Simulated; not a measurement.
Polarisability of the einsteinium ion Es3+, [Rn] 5f10, at imaginary frequency. Method: scalar-relativistic Kohn-Sham, LDA (Slater exchange, Perdew-Wang correlation), spin-polarised, spherical densities, finite nucleus; open shells are filled with parallel spins first (spin-orbit coupling, left out, can overturn this in heavy ions); Fermi nuclear charge, rms radius 5.85 fm (estimated from 0.836 A^(1/3) + 0.57 fm); computed with a radial shooting solver on a logarithmic mesh with Libxc functionals. Response by self-consistent Sternheimer equations with the Hartree and adiabatic LDA kernel, the relativistic mass of each level held fixed and spin-orbit coupling left out.

| w (hartree) | alpha1(iw) (bohr^3) |
|---|---|
| 0.00266 | 7.256 |
| 0.0143 | 7.254 |
| 0.0360 | 7.243 |
| 0.0697 | 7.206 |
| 0.118 | 7.118 |
| 0.186 | 6.940 |
| 0.280 | 6.626 |
| 0.413 | 6.144 |
| 0.605 | 5.471 |
| 0.892 | 4.581 |
| 1.35 | 3.480 |
| 2.12 | 2.295 |
| 3.59 | 1.245 |
| 6.94 | 0.4961 |
| 17.5 | 0.1134 |

Static values: alpha1 = 7.256 bohr^3 (1.075 angstrom^3; uncoupled 15.94). C6 = 51.43, triple-dipole C9 = 252.0 atomic units. One-pole (London) frequency 4 C6 / (3 alpha1^2) = 1.302 hartree, against 1.209 for minus the highest occupied eigenvalue.

Time and hardware: the calculation behind this took 2.2 s (wall time) on one thread (processor not recorded).
